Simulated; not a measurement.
Total energies of (LiOMe)2 ring (C₂H₆Li₂O₂) from the program at PBE0-D4/def2-TZVP, gas phase (1 Eh = 27.2114 eV = 2625.5 kJ/mol). The reference geometry is relaxed at r2SCAN-D4/def2-SVP.

Cartesian coordinates in Å:
```
Li 0.177 -1.051 -0.372
O 1.338 0.126 0.274
C 2.683 0.252 0.550
Li -0.177 1.051 0.371
O -1.338 -0.126 -0.275
C -2.683 -0.252 -0.550
H 3.209 0.958 -0.136
H 3.239 -0.710 0.469
H 2.888 0.626 1.581
H -3.208 -0.958 0.137
H -2.888 -0.627 -1.580
H -3.240 0.710 -0.470
```

| state | geometry | energy (Eh) |
| --- | --- | --- |
| charge 0 singlet | reference | -245.23316 |
| charge 1 doublet | reference | -244.93816 |
| free Li atom (doublet) | – | -7.46705 |
| free O atom (triplet) | – | -75.01860 |
| free C atom (triplet) | – | -37.80537 |
| free H atom (doublet) | – | -0.50104 |

Question: Work out the vertical ionisation energy to the doublet.

Answer: E(charge 1 doublet) − E(charge 0 singlet) = -244.93816 − (-245.23316) = 0.29500 Eh = 8.03 eV. For comparison, −ε of the highest occupied level is 6.09 eV at this level, 1.94 eV less.

Question: What is the binding energy per atom against free atoms?

Answer: Atoms: 2 × (-7.46705) + 2 × (-75.01860) + 2 × (-37.80537) + 6 × (-0.50104) = -243.58828 Eh. Binding: -243.58828 − (-245.23316) = 1.64488 Eh = 44.76 eV, or 3.73 eV for each of 12 atoms (no zero-point energy, no counterpoise term).

Of two timed runs behind this (PBE0-D4/def2-TZVP single point; inputs of 12 atoms), the shorter took 2.6 s of wall time and the longer 3.5 s, on 4 threads of Arm Neoverse V1. Launch command: `dft run in.yaml --threads 4 --pin off --events-out ev --progress --plain --max-ram 3916MiB`. The hosts were shared, so the times are rough. The program was a development build.
